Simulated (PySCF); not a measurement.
**Working with the constants of MgAt**

UHF-MP2 constants of MgAt, ²Σ⁺ (doublet), unpaired electrons σ ↑ (Mg def2-SVPD, At def2-SVPD with ECP60; scalar-relativistic core potentials (PySCF 2.14); masses 23.9850 and 209.9871 u):

- ωe: 281.2 cm⁻¹
- ωexe: 0.843 cm⁻¹
- Be: 0.10557 cm⁻¹
- αe: 0.000477 cm⁻¹
- D (centrifugal): 5.95e-08 cm⁻¹
- De to Mg + At: 2.07 eV

Q: Give the vibrational terms G(v) and spacings up to v = 6.

A: G(v) = ωe(v+½) − ωexe(v+½)².

```tsv
v	G(v) (cm⁻¹)	G(v) − G(v−1)	Bv (cm⁻¹)
0	140.4		0.1053
1	419.9	279.5	0.1049
2	697.7	277.8	0.1044
3	973.9	276.1	0.1039
4	1248.3	274.5	0.1034
5	1521.1	272.8	0.1029
6	1792.2	271.1	0.1025
```

Q: How well does the Morse estimate ωe²/(4ωexe) reproduce De, and what is D0?

A: It gives 2.91 eV, 140 % of the computed De. D0 = De − G(0) = 2.07 − 0.02 = 2.05 eV.

Correlated steps freeze 5 core orbitals. Correlated levels converge slowly with the basis: in double zeta they bind strong bonds too weakly, by up to about 1 eV, and carry superposition errors of some tenths. Spin–orbit coupling is left out, which matters for elements this heavy, above all for dissociation energies. The state was picked by a PBE0 search and need not be the measured ground state.
